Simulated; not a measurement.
Reactions of C₂H₇NSi (`CC[Si]N`).

Computed with an electronic-structure code on PBE0-D4/def2-TZVP structures; ΔE is electronic, products minus reactants. CBS: MP2 limit from def2 TZ/QZ plus the TZ coupled-cluster correction, frozen cores. This one scheme is used for every species, atoms too. Functionals use def2-TZVPP. No spin–orbit coupling; open shells (•) take unrestricted orbitals. Spin–orbit coupling would lower the free atoms: a little for C, Si. Each species was taken in one conformer, which may not be the lowest.

```csv
reaction,CCSD(T)/CBS(def2) (kJ/mol)
`CC[Si]N` → `C=N[SiH2]C`,6
`CC[Si]N` + H₂O → `CC[Si]O` + NH₃,-18
`CC[Si]N` + silanol → `CC[Si]O[SiH3]` + NH₃,-30
`CC[Si]N` + `[SiH3]N[SiH3]` → `N[Si]N([SiH3])[SiH3]` + ethane,-111
`CC[Si]N` + tert-butylamine → `CCNC(C)(C)C` + `N[SiH]`,69
`CC[Si]N` + H₂S → `CC[Si]S` + NH₃,4
`CC[Si]N` → 2 C• + 7 H• + N• + Si•,?
`CC[Si]N` + CH₃OH → `CC[Si]OC` + NH₃,?
`CC[Si]N` + CH₄ → `CC[Si]C` + NH₃,129
`CC[Si]N` + H₂O → `N[Si]O` + ethane,?
```

Task: Fill in the missing values. (Best estimate.)

Result: The calculation gave: `CC[Si]N` → 2 C• + 7 H• + N• + Si•: +4034.5 kJ/mol; `CC[Si]N` + CH₃OH → `CC[Si]OC` + NH₃: -19.1 kJ/mol; `CC[Si]N` + H₂O → `N[Si]O` + ethane: -137.0 kJ/mol.

Largest T1 diagnostic: 0.015, for `N[SiH]`.

Wall times of runs on species here (3 to 22 atoms): PBE0-D4/def2-TZVPP single point (20 runs), 0.2 to 6.5 s each on 2 to 4 threads, plus one NVIDIA H100 GPU for one of the runs; PBE0-D4/def2-TZVP vibrational analysis (19 runs), 0.8 s to 6.8 min each on 2 to 4 threads. They ran on various AMD EPYC and Arm Neoverse processors (where recorded). Some hosts and some GPUs were shared, and the program was a development build.
